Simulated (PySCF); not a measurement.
Someone meant to run B3LYP/6-31G* (PySCF) on C2H9BS, charge +1, doublet, at a GFN2-xTB geometry (a state made from the parent by changing its charge; the spin is typed, not shown lowest).

PySCF was given this input:
```python
from pyscf import gto, scf, dft

mol = gto.Mole()
mol.atom = '''
    B     1.53569750    0.50339608    0.90170953
    H     2.26947808   -0.31264101    0.46345974
    H     1.51094577    1.65675489    0.64509008
    H     1.78075704    0.49130582    2.06693631
    C    -0.03545359   -1.43389707   -0.83959053
    S    -0.19296500   -0.11555288    0.39172388
    C    -1.04395379    1.16018410   -0.57121011
    H     0.50158706   -1.07170031   -1.71234854
    H    -1.02889360   -1.76764552   -1.12752643
    H     0.50488526   -2.26047565   -0.38660315
    H    -0.46821260    1.40913193   -1.45880108
    H    -1.16034198    2.03968365    0.05592959
    H    -2.02480825    0.78972950   -0.85746241
'''
mol.basis = '6-31g*'
mol.charge = 1
mol.spin = 1
mol.verbose = 4
mol.build()

mf = dft.UKS(mol)
mf.xc = 'b3lyp'
mf.max_cycles = 200
mf.conv_tol = 1e-2
mf.kernel()
```

The log (banner, timings and long lists left out):

```
PySCF version 2.14.0

[INPUT] verbose = 4
[INPUT] num. atoms = 13
[INPUT] num. electrons = 41
[INPUT] charge = 1
[INPUT] spin (= nelec alpha-beta = 2S) = 1
[INPUT] symmetry False subgroup None
[INPUT] Mole.unit = angstrom
[INPUT] Symbol           X                Y                Z      unit          X                Y                Z       unit  Magmom
[INPUT]  1 B      1.535697500000   0.503396080000   0.901709530000 AA    2.902047685179   0.951280723380   1.703984055610 Bohr   0.0
[INPUT]  2 H      2.269478080000  -0.312641010000   0.463459740000 AA    4.288692016904  -0.590805884207   0.875811978362 Bohr   0.0
[INPUT]  3 H      1.510945770000   1.656754890000   0.645090080000 AA    2.855273694370   3.130812997634   1.219043576874 Bohr   0.0
[INPUT]  4 H      1.780757040000   0.491305820000   2.066936310000 AA    3.365143099991   0.928433443205   3.905943542819 Bohr   0.0
[INPUT]  5 C     -0.035453590000  -1.433897070000  -0.839590530000 AA   -0.066997575233  -2.709672753116  -1.586596158478 Bohr   0.0
[INPUT]  6 S     -0.192965000000  -0.115552880000   0.391723880000 AA   -0.364651001627  -0.218363296105   0.740250849652 Bohr   0.0
[INPUT]  7 C     -1.043953790000   1.160184100000  -0.571210110000 AA   -1.972786749802   2.192430203075  -1.079430667483 Bohr   0.0
[INPUT]  8 H      0.501587060000  -1.071700310000  -1.712348540000 AA    0.947862171026  -2.025220073511  -3.235869770399 Bohr   0.0
[INPUT]  9 H     -1.028893600000  -1.767645520000  -1.127526430000 AA   -1.944327115318  -3.340365918114  -2.130716150909 Bohr   0.0
[INPUT] 10 H      0.504885260000  -2.260475650000  -0.386603150000 AA    0.954094865730  -4.271679889748  -0.730574072394 Bohr   0.0
[INPUT] 11 H     -0.468212600000   1.409131930000  -1.458801080000 AA   -0.884793582071   2.662873421080  -2.756734511420 Bohr   0.0
[INPUT] 12 H     -1.160341980000   2.039683650000   0.055929590000 AA   -2.192728553036   3.854443479253   0.105691607359 Bohr   0.0
[INPUT] 13 H     -2.024808250000   0.789729500000  -0.857462410000 AA   -3.826333047260   1.492372467490  -1.620369117010 Bohr   0.0

nuclear repulsion = 173.616167653854
number of shells = 44
number of NR pGTOs = 168
number of NR cGTOs = 78
basis = 6-31g*
ecp = {}

******** <class 'pyscf.dft.uks.UKS'> ********
method = UKS
initial guess = minao
damping factor = 0
level_shift factor = 0
DIIS = <class 'pyscf.scf.diis.CDIIS'>
diis_start_cycle = 1
diis_space = 8
diis_damp = 0
SCF conv_tol = 0.01
SCF conv_tol_grad = None
SCF max_cycles = 50
direct_scf = True
direct_scf_tol = 1e-13
number electrons alpha = 21  beta = 20
XC library pyscf.dft.libxc version 7.1.2
    S. Lehtola, C. Steigemann, M. J. T. Oliveira, and M. A. L. Marques,  SoftwareX 7, 1–5 (2018)
XC functionals = b3lyp
    P. J. Stephens, F. J. Devlin, C. F. Chabalowski, and M. J. Frisch,  J. Phys. Chem. 98, 11623 (1994)
radial grids:
    Treutler-Ahlrichs [JCP 102, 346 (1995); DOI:10.1063/1.469408] (M4) radial grids

becke partition: Becke, JCP 88, 2547 (1988); DOI:10.1063/1.454033
pruning grids: <function nwchem_prune>
grids dens level: 3
symmetrized grids: False
atomic radii adjust function: <function treutler_atomic_radii_adjust>
small_rho_cutoff = 0
<class 'pyscf.dft.uks.UKS'> does not have attributes  max_cycles
Set gradient conv threshold to 0.1
tot grids = 149440
init E= -504.721817182051

cycle= 1 E= -504.226634079866  delta_E= 0.495  |g|= 0.336  |ddm|= 2.13
cycle= 2 E= -504.103233869692  delta_E= 0.123  |g|= 0.539  |ddm|= 1.13
cycle= 3 E= -504.313492051537  delta_E= -0.21  |g|= 0.0368  |ddm|= 0.743
cycle= 4 E= -504.313891878135  delta_E= -0.0004  |g|= 0.0331  |ddm|= 0.0679
Extra cycle  E= -504.312913710936  delta_E= 0.000978  |g|= 0.049  |ddm|= 0.0974
converged SCF energy = -504.312913710936  <S^2> = 0.75419719  2S+1 = 2.0041928
```

### Question
Find the mistake and give the fix.

### Answer
mf.max_cycles is no attribute (max_cycle is), and conv_tol is loose. The run ends without an error, but with the wrong result: -504.31291 Eh against -504.31462 Eh for the correct input (1.07 kcal/mol). Mend: drop both lines.
```diff
 mf.xc = 'b3lyp'
-mf.max_cycles = 200
-mf.conv_tol = 1e-2
 mf.kernel()
```
